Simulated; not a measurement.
All numbers were calculated with an electronic-structure code.

CH$_{10}$BNSi$_{2}$ at its PBE0-D4/def2-TZVP geometry, where that method's forces vanish. Total charge 0; spin multiplicity 1. The bonds changed during the relaxation, so this is another structure than the one it started from.

```csv
atom,x (Å),y (Å),z (Å)
B1,0.738,0.607,-1.204
Si2,-0.265,-0.832,-0.091
C3,-2.105,-0.562,-0.029
N4,0.554,-0.583,1.410
Si5,1.453,0.720,0.752
H6,-0.267,1.070,-1.683
H7,1.497,0.054,-1.950
H8,0.001,-2.147,-0.736
H9,-2.345,0.426,0.368
H10,-2.579,-1.316,0.607
H11,-2.535,-0.648,-1.030
H12,0.453,-0.964,2.334
H13,1.198,2.012,1.443
H14,2.915,0.504,0.643
H15,1.286,1.659,-0.837
```

For each bond, give half the difference of the two atoms' forces along it (eV/Å; positive pushes the atoms apart) under PBE-D4, r2SCAN-D4, B3LYP-D4, ωB97M-V in def2-TZVPP. (Best estimate.)

The calculation gave: 
| bond | length (Å) | PBE-D4 | r2SCAN-D4 | B3LYP-D4 | ωB97M-V |
| --- | --- | --- | --- | --- | --- |
| B1–Si2 | 2.078 | -0.06 | 0.02 | 0.17 | 0.13 |
| B1–Si5 | 2.086 | -0.03 | 0.02 | 0.23 | 0.17 |
| B1–H6 | 1.205 | 0.08 | -0.02 | -0.12 | -0.11 |
| B1–H7 | 1.199 | 0.06 | -0.03 | -0.09 | -0.08 |
| Si2–C3 | 1.860 | -0.04 | -0.01 | 0.05 | 0.00 |
| Si2–N4 | 1.728 | 0.18 | 0.03 | 0.08 | 0.12 |
| Si2–Si5 | 2.464 | 0.15 | 0.05 | 0.30 | 0.29 |
| Si2–H8 | 1.489 | 0.04 | -0.02 | -0.18 | -0.20 |
| C3–H9 | 1.092 | 0.11 | 0.00 | -0.04 | -0.03 |
| C3–H11 | 1.093 | 0.11 | -0.01 | -0.05 | -0.05 |
| N4–Si5 | 1.714 | 0.16 | 0.04 | 0.12 | 0.14 |
| N4–H12 | 1.005 | 0.11 | 0.01 | -0.01 | -0.05 |
| Si5–H13 | 1.487 | 0.05 | -0.02 | -0.17 | -0.20 |
| Si5–H14 | 1.482 | 0.04 | -0.03 | -0.15 | -0.19 |

B3LYP here is the variant with VWN-RPA as its local correlation; programs differ in this.

Wall times of runs on this molecule (15 atoms): PBE-D4/def2-TZVPP single point, 2.7 s; PBE0-D4/def2-TZVPP single point, 3.3 s; r2SCAN-D4/def2-TZVPP single point, 4.3 s; B3LYP-D4/def2-TZVPP single point, 5.5 s; wB97M-V/def2-TZVPP single point, 11 s; PBE0-D4/def2-TZVP relaxation, 1.9 min. They ran on 4 threads of Intel Xeon Platinum 8488C. The hosts were shared with other jobs. The program was a development build.
